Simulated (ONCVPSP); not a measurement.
## Before and after: ONCV potential for Am (Z = 95)

- Element: Am (Z = 95)
- Generator: ONCVPSP 4.0.1
- Type: optimised norm-conserving Vanderbilt (ONCV)
- Functional: LDA (Perdew-Zunger)
- Relativity: fully relativistic
- Frozen core: [Xe] 4f14 5d10 5f6
- Valence charge: 11
- Reference configuration: 6s2 6p6 6d1 7s0.5 (charge +1.5)
- Partial waves: 6s+7s: rc 2.20 bohr, ncon 4, nbas 7, qcut 4.5 1/bohr, 2 projectors; 6p: rc 2.90 bohr, ncon 4, nbas 7, qcut 4.7 1/bohr, 2 projectors, debl 1.4 Ha; 6d: rc 3.95 bohr, ncon 4, nbas 8, qcut 4.4 1/bohr, 2 projectors, debl 3.3 Ha
- Local potential: polynomial inside 1.95 bohr (lpopt 5, dvloc0 3 Ha)
- Core correction: Teter function, fcfact 1.75, rcfact 1.5

Open shells are filled in proportion to 2j + 1.

In the p channel the program set the typed energies aside and used -1.204, 0.050 Ha (j = l + 1/2; the other j can differ).

All-electron outer shells of the reference configuration (LDA (Perdew-Zunger), scalar-relativistic, ld1.x):

| shell | level (eV) | outermost node (bohr) | outermost maximum (bohr) |
| --- | --- | --- | --- |
| 6s | -64.29 | 0.73 | 1.26 |
| 6p | -35.47 | 0.83 | 1.50 |
| 5f | -16.11 | 0.41 | 0.95 |
| 7s | -12.95 | 1.63 | 3.07 |
| 6d | -11.36 | 1.00 | 2.19 |

Change: s: qcut 2.9.

Cutoffs: the cutoffs (Ha) at which the residual kinetic energy of the hardest occupied pseudo-wave falls to 1 and 0.1 mHa per electron; they do not see the model core or the augmentation charge, which bear on the density cutoff. Errors are all-electron minus pseudo energies relative to the spin-unpolarised reference configuration.

Question: Predict the effect on cutoff, ghosts and configuration errors.

Answer: The potential gets harder (9.1 Ha and 19 Ha → 21 Ha and 30 Ha); of the 4 tests that both files solve, the error grows in 0 and shrinks in 2 by more than 15 % and 0.3 meV (median size 6.8 → 5.8 meV); neither file shows a bound ghost.

```csv
quantity,base,changed
"cutoff, loose",9.1 Ha,21 Ha
"cutoff, tight",19 Ha,30 Ha
loose cutoff by channel,"s 9.1 Ha, p 7.2 Ha, d 5.4 Ha","s 21 Ha, p 7.2 Ha, d 5.4 Ha"
bound ghosts,none,none
GHOST(+) flags under 300 eV,none,none
"error for 6s2 6p6 6d1 7s2, meV [ΔE -13.02 eV]",+9.9,+8.3
"error for 6s2 6p6 6d1 7s1, meV [ΔE -5.74 eV]",+1.6,+1.3
"error for 6s2 6p6 6d1 7s0, meV [ΔE 7.21 eV]",+3.7,+3.3
"error for 6s2 6p6 6d2 7s1, meV [ΔE -10.61 eV]",-18,-18
s: phases at 2.23 bohr within 0.05 rad from the reference energy up to (Ha; the scan ends near 5),3.8,2.8
p3/2: phases at 2.94 bohr within 0.05 rad from the reference energy up to (Ha; the scan ends near 5),2.6,2.6
p1/2: phases at 2.94 bohr within 0.05 rad from the reference energy up to (Ha; the scan ends near 5),2.5,2.5
d5/2: phases at 4.01 bohr within 0.05 rad from the reference energy up to (Ha; the scan ends near 5),2.0,2.0
d3/2: phases at 4.01 bohr within 0.05 rad from the reference energy up to (Ha; the scan ends near 5),1.9,1.9
"rms error of d²Exc/dni dnj with the model core, mHa",6.51,6.68
```

The phases are scanned on a grid, which can step over a narrow ghost, so a range of agreement may be shorter than given.

Cost: of two timed runs behind this, the shorter took 8.2 s of wall time and the longer 8.3 s, on one thread (processor not recorded).
